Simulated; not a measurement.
Reaction (ligand exchange at a B–C bond): `NC(F)([SiH3])BO` + `CCO` → `CCOBO` + `NC(F)[SiH3]`

Gas-phase electronic energies from the program, PBE0-D4/def2-TZVP geometries. CCSD(T)/CBS adds triple-zeta CCSD(T) − MP2 to the extrapolated MP2 energy (def2 sets, frozen cores). Functionals use def2-TZVPP. One conformer a species, not always the lowest.

`NC(F)([SiH3])BO`:

```xyz
13

N    -1.258   -0.894   -0.663
C    -0.479    0.029    0.068
F    -1.247    0.728    1.050
Si    0.809   -0.973    1.083
B     0.304    1.042   -0.847
O     0.375    2.335   -0.473
H    -1.938   -0.467   -1.277
H    -1.708   -1.591   -0.085
H     1.845   -1.552    0.189
H     0.055   -2.069    1.748
H     1.455   -0.103    2.096
H     0.874    0.644   -1.826
H     0.912    2.870   -1.063
```

`CCO`:

Cartesian coordinates in Å:
```
C 0.811 0.258 0.330
C -0.667 0.037 0.093
O -0.959 -0.342 -1.236
H 0.994 0.598 1.353
H 1.203 1.009 -0.359
H 1.376 -0.668 0.184
H -1.220 0.964 0.260
H -1.058 -0.704 0.805
H -0.480 -1.153 -1.430
```

`CCOBO`:

Cartesian coordinates in Å:
```
C -1.089 0.166 1.333
C 0.122 0.679 0.593
O 0.089 0.268 -0.763
B 0.977 -0.631 -1.256
O 0.894 -1.012 -2.555
H -1.087 0.532 2.363
H -2.008 0.506 0.850
H -1.097 -0.926 1.356
H 1.045 0.326 1.067
H 0.141 1.773 0.600
H 1.843 -1.103 -0.575
H 0.168 -0.577 -3.013
```

`NC(F)[SiH3]`:

```xyz
10

N    -0.986    1.116   -0.005
C     0.295    0.587    0.221
F     1.275    1.106   -0.672
Si    0.305   -1.309    0.041
H    -1.369    0.875   -0.908
H    -1.046    2.115    0.142
H     0.634    0.889    1.217
H    -0.371   -1.653   -1.239
H    -0.438   -1.916    1.175
H     1.701   -1.811    0.027
```

(1) Is it downhill or uphill in electronic energy at CCSD(T)/CBS, and by how much? (An estimate is asked.)

(2) What do these levels give: PBE-D4, ωB97X-V, ωB97M-V, B2PLYP, PBE, r2SCAN, PBE0, CCSD/def2-TZVPP, CCSD(T)/def2-TZVPP, MP2/def2-QZVPP, HF/CBS(def2), CCSD/CBS(def2)? (Best estimate.)

Largest T1 diagnostic among the species: 0.013.

## Answers

(1) The calculation gave: Downhill: ΔE = -1.53 eV.

(2) The program gave: PBE-D4 -1.44, ωB97X-V -1.52, ωB97M-V -1.52, B2PLYP -1.60, PBE -1.48, r2SCAN -1.54, PBE0 -1.52, CCSD/def2-TZVPP -1.56, CCSD(T)/def2-TZVPP -1.54, MP2/def2-QZVPP -1.55, HF/CBS(def2) -1.76, CCSD/CBS(def2) -1.55 eV.

The D4 term adds +0.06 eV with B3LYP and +0.03 eV with PBE0; it sums over pairs of atoms, weighted by their polarisabilities, and B3LYP, whose exchange is more repulsive, gets the larger term. In def2-TZVPP, CCSD(T) changes the Hartree–Fock value by +0.21 eV (the triples alone add +0.03 eV) and MP2 changes it by +0.19 eV.

B3LYP here is the variant with VWN-RPA as its local correlation; programs differ in this.

Wall times of runs on species here (9 to 13 atoms): PBE0-D4/def2-TZVPP single point (4 runs), 1.9 to 4.2 s each on 2 to 4 threads, plus one NVIDIA H100 GPU for one of the runs; wB97M-V/def2-TZVPP single point (4 runs), 2.9 to 15 s each on 2 to 4 threads, plus one NVIDIA H100 GPU for one of the runs; MP2/def2-QZVPP single point (4 runs), 3.6 to 29 s each on 2 to 4 threads, plus one NVIDIA H100 GPU for one of the runs; PBE0-D4/def2-TZVP vibrational analysis (2 runs), 63 s to 2.5 min each on 2 threads. They ran on AMD EPYC 7R13 or Arm Neoverse V1 (where recorded). Some hosts and some GPUs were shared, so the times are rough. The program was a development build.
